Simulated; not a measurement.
Geometry (Å), basis def2-TZVP:
```xyz
2

S      0.00000     0.00000    -0.95276
S      0.00000     0.00000     0.95276
```

Output of a run of the program on S₂ as a closed-shell singlet (an excited state: the molecule's ground state is a triplet, as for O₂):

```
Functional definition: HF
integrals: 0.01 GiB planned
644 factors; their error is unknown
mean field: 0.11 GiB planned
mean field evaluation 1: about -21633.2655 eV, gradient 9.7e0 eV
mean field evaluation 2: about -21633.5996 eV, gradient 3.6e0 eV
mean field evaluation 4: about -21633.6454 eV, gradient 2.1e-1 eV
mean field evaluation 8: about -21633.8639 eV, gradient 3.6e-2 eV
mean field evaluation 16: about -21633.8639 eV, gradient 9.0e-6 eV
mean field -21633.86391482 eV, -795.0298349099 hartree, gradient 9.0e-6 eV, S^2 0.000000; 0 other end points of the search recorded, 0 dependent functions left out
the calculation of the forces begins
reference -21633.86391482 eV, -795.0298349099 hartree; 16, 16 occupied and 58, 58 virtual orbitals, 644 factors
relax step   1: F+E_penalty+E_count = -21633.86391482 eV  Δ(F+E_penalty+E_count) = +0.000e0 eV  max|allowed force component| = 1.506e0 eV/Å  Δτ_max = 0.0000 Å  (34 SCF iters, accepted)
these checks for a lower state are left out or cut short: starts, cluster_reference, orbital_swaps, neighbouring_geometries, increment
integrals: 0.01 GiB planned
644 factors; their error is unknown
mean field: 0.11 GiB planned
mean field -21633.89526253 eV, -795.0309869171 hartree, gradient 1.4e-5 eV, S^2 0.000000; 0 other end points of the search recorded, 0 dependent functions left out
the calculation of the forces begins
reference -21633.89526253 eV, -795.0309869171 hartree; 16, 16 occupied and 58, 58 virtual orbitals, 644 factors
relax step   2: F+E_penalty+E_count = -21633.89526253 eV  Δ(F+E_penalty+E_count) = -3.135e-2 eV  max|allowed force component| = 3.512e-1 eV/Å  Δτ_max = 0.0255 Å  (28 SCF iters, accepted)
these checks for a lower state are left out or cut short: starts, cluster_reference, orbital_swaps, neighbouring_geometries, increment
integrals: 0.01 GiB planned
644 factors; their error is unknown
mean field: 0.11 GiB planned
mean field -21633.89678847 eV, -795.0310429943 hartree, gradient 1.5e-5 eV, S^2 0.000000; 0 other end points of the search recorded, 0 dependent functions left out
the calculation of the forces begins
reference -21633.89678847 eV, -795.0310429943 hartree; 16, 16 occupied and 58, 58 virtual orbitals, 644 factors
relax step   3: F+E_penalty+E_count = -21633.89678847 eV  Δ(F+E_penalty+E_count) = -1.526e-3 eV  max|allowed force component| = 2.198e-3 eV/Å  Δτ_max = 0.0044 Å  (30 SCF iters, accepted)
integrals: 0.01 GiB planned
644 factors; their error is unknown
mean field: 0.11 GiB planned
mean field evaluation 32: about -21633.6797 eV, gradient 6.8e-5 eV
mean field -21633.89678847 eV, -795.0310429943 hartree, gradient 1.5e-5 eV, S^2 0.000000; 1 other end points of the search recorded, 0 dependent functions left out
the calculation of the forces begins
reference -21633.89678847 eV, -795.0310429943 hartree; 16, 16 occupied and 58, 58 virtual orbitals, 644 factors
Total energy: -21633.89678847 eV, -795.0310429943 hartree
Atom 0 at     0.000000     0.000000    -0.931665 Å, force    -0.000000     0.000000     0.002198 eV/Å
Atom 1 at    -0.000000    -0.000000     0.931665 Å, force     0.000000    -0.000000    -0.002198 eV/Å
Dipole moment:     0.000000    -0.000000     0.000000 e Å
```

Q: Write an input that produces this run.

A: One answer among several that fit: 
Input:
```yaml
crystal:
  periodic: [false, false, false]
  atoms:
    - {symbol: S, position_ang: [-0.00000000, -0.00000000, -0.95276010]}
    - {symbol: S, position_ang: [0.00000000, 0.00000000, 0.95276010]}
basis:
  gaussian:
    orbitals: def2-TZVP
hamiltonian:
  xc: {name: HF}
relax: {f_tol: 0.003, max_steps: 100}
```
